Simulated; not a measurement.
A set of 12 reactions (redistribution), with CCSD(T)/CBS values in kJ/mol:

| reaction | ΔE |
| --- | --- |
| `S=CCB1C[SiH2]1` + `C=CS[SiH3]` → `C=CB1C[SiH2]1` + `[SiH3]SCC=S` | -8.4 |
| `O[Si]F` + `CCB(O)O[SiH3]` → `CC[Si]F` + `OB(O)O[SiH3]` | 50.6 |
| `[OH][Al]([Cl])[Cl]` + `CCO[Si](C)(F)F` → `CC[O][Al]([Cl])[Cl]` + `C[Si](O)(F)F` | 2.6 |
| `O[SiH2][SeH]` + `OC([SiH3])BF` → `O[SiH2]C(O)[SiH3]` + `FB[SeH]` | 10.2 |
| `O[Si]([SiH3])(Cl)Cl` + `N[Si](O)([SiH3])O[SiH3]` → `O[Si](Cl)(Cl)O[SiH3]` + `N[Si](O)([SiH3])[SiH3]` | 13.4 |
| `C[SiH2][SiH]([AlH2])Cl` + `CC[NH][AlH2]` → `[AlH2][SiH]([SiH3])Cl` + `CC(C)[NH][AlH2]` | 27.6 |
| `[CH3][Mo](=[O])(=[O])[OH]` + `CB(O)[SiH3]` → `[O]=[Mo](=[O])([OH])[OH]` + `CB(C)[SiH3]` | 42.1 |
| `C[SiH](F)[SiH2]N` + `S[SiH](Cl)Cl` → `N[SiH2][SiH2]F` + `CS[SiH](Cl)Cl` | 54.3 |
| `[OH][GeH2][NH][SiH](O)F` + `CN[SiH2]O` → `O[SiH2]N[SiH](O)F` + `C[NH][GeH2][OH]` | 11.0 |
| `CO[Si]C` + `[Cl][SnH2][Cl]` → `C[SiH]` + `C[O][SnH]([Cl])[Cl]` | 112.9 |
| `N[SiH]([AlH2])[SiH3]` + `N=C[SiH3]` → `N[SiH2][SiH3]` + `[AlH2]/[N]=C\[SiH3]` | -86.6 |
| `[NH2][GeH2][NH][GeH2][NH2]` + `N[SiH](F)CO` → `[NH2][GeH2][CH2]O` + `[NH2][GeH2][NH][SiH](N)F` | -59.0 |

Isolated molecules relaxed with PBE0-D4/def2-TZVP; ΔE leaves out vibrations. CBS: MP2 limit from def2 TZ/QZ plus the TZ coupled-cluster correction, frozen cores. This one scheme is used for every species. Functionals use def2-TZVPP. B3LYP here is the variant with VWN-RPA as its local correlation; programs differ in this. def2 core potentials past Kr. For Ge, Mo, Se, Sn outer-core shells are correlated without core-valence functions, which leaves a few kJ/mol of doubt a bond. Scalar relativity is left out up to krypton. Each species was taken in one conformer, which may not be the lowest.

**Question.** Give the mean, mean absolute and largest difference (level minus CCSD(T)/CBS, kJ/mol) for: r2SCAN-D4, ωB97X-V, ωB97M-V, B2PLYP, r2SCAN, B3LYP, HF/def2-TZVPP, MP2/def2-TZVPP, SCS-MP2/def2-TZVPP, CCSD/def2-TZVPP, CCSD(T)/def2-TZVPP, SCS-MP2/def2-QZVPP, HF/CBS(def2), MP2/CBS(def2). (Best estimate.)

**Answer.** Computed: 
| level | mean | mean absolute | largest |
| --- | --- | --- | --- |
| r2SCAN-D4 | -0.1 | 4.1 | -13.5 |
| ωB97X-V | 0.6 | 2.6 | -9.4 |
| ωB97M-V | 1.2 | 3.1 | 11.9 |
| B2PLYP | -0.1 | 3.2 | -11.0 |
| r2SCAN | 0.0 | 4.4 | -13.3 |
| B3LYP | 0.4 | 4.2 | 10.9 |
| HF/def2-TZVPP | 0.0 | 6.0 | 14.8 |
| MP2/def2-TZVPP | -0.5 | 2.6 | -10.3 |
| SCS-MP2/def2-TZVPP | -0.8 | 2.7 | -10.3 |
| CCSD/def2-TZVPP | 0.7 | 2.0 | 4.8 |
| CCSD(T)/def2-TZVPP | 0.3 | 1.5 | 4.0 |
| SCS-MP2/def2-QZVPP | -1.0 | 2.4 | -10.4 |
| HF/CBS(def2) | -0.1 | 6.1 | 14.8 |
| MP2/CBS(def2) | -0.9 | 2.4 | -10.1 |

The largest T1 diagnostic in the set is 0.025, for `[O]=[Mo](=[O])([OH])[OH]` (customary mark 0.02).

CCSD(T)/CBS is a level of theory with its own doubt, and the functionals carry their triple-zeta basis error, so these figures describe this set and don't rank the functionals.

Wall-clock times of runs on species here (4 to 15 atoms): PBE0-D4/def2-TZVPP single point (48 runs), 0.9 to 22 s each on 2 to 4 threads, plus one NVIDIA H100 GPU for 9 of the runs; wB97X-V/def2-TZVPP single point (48 runs), 2.3 to 54 s each on 2 to 4 threads, plus one NVIDIA H100 GPU for 9 of the runs; wB97M-V/def2-TZVPP single point (48 runs), 2.8 to 44 s each on 2 to 4 threads, plus one NVIDIA H100 GPU for 9 of the runs; MP2/def2-QZVPP single point (45 runs), 3.8 to 61 s each on 2 to 4 threads, plus one NVIDIA H100 GPU for 10 of the runs; PBE0-D4/def2-TZVP relaxation (48 runs), 8 s to 3.1 min each on 2 to 4 threads, plus one NVIDIA H100 GPU for 9 of the runs; PBE0-D4/def2-TZVP vibrational analysis (30 runs), 22 s to 8.4 min each on 2 to 4 threads. They ran on various AMD EPYC, Arm Neoverse and Intel Xeon processors (where recorded). Some hosts and some GPUs were shared, and the program was a development build.
